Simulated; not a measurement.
Species: Sb+. Configuration: [Kr] 4d10 5s2 5p2 (the NIST ground configuration). Method: Dirac Kohn-Sham, PBE, spin-unpolarised, spherical densities, finite nucleus; open shells fill j = l - 1/2 first; Fermi nuclear charge, rms radius 4.6802 fm; computed with a radial shooting solver on a logarithmic mesh with Libxc functionals.

Normalised radial functions P(r) = r R(r) (large component), r in bohr:

r	4p1/2	5p3/2
0.001515	0.0046	0.0005
0.002333	0.0083	0.0011
0.003623	0.0155	0.0025
0.00558	0.0296	0.0056
0.008595	0.0569	0.0120
0.01324	0.1079	0.0249
0.02056	0.1972	0.0489
0.03166	0.3237	0.0849
0.04877	0.4444	0.1227
0.07513	0.4215	0.1245
0.1167	0.0612	0.0310
0.1797	-0.5221	-0.1371
0.2768	-0.6275	-0.1794
0.4263	0.2710	0.0757
0.6619	1.2103	0.3103
1.02	0.9755	0.0361
1.571	0.3066	-0.4861
2.419	0.0345	-0.6775
3.756	0.0009	-0.4165
5.786	0.0000	-0.1158
8.912	0.0000	-0.0105

4p1/2: eigenvalue -115.82 eV, 2 radial nodes at r = 0.122, 0.386 bohr, <r> = 0.833 bohr, 90 % of the charge inside 1.22 bohr. 5p3/2 (empty): eigenvalue -11.586 eV, 3 radial nodes at r = 0.127, 0.387, 1.05 bohr, <r> = 2.72 bohr, 90 % of the charge inside 4.05 bohr.

Time and hardware: the run behind this took 0.14 s (wall time) on one thread of Arm Neoverse V2. The host was shared with other jobs, which can slow a run.
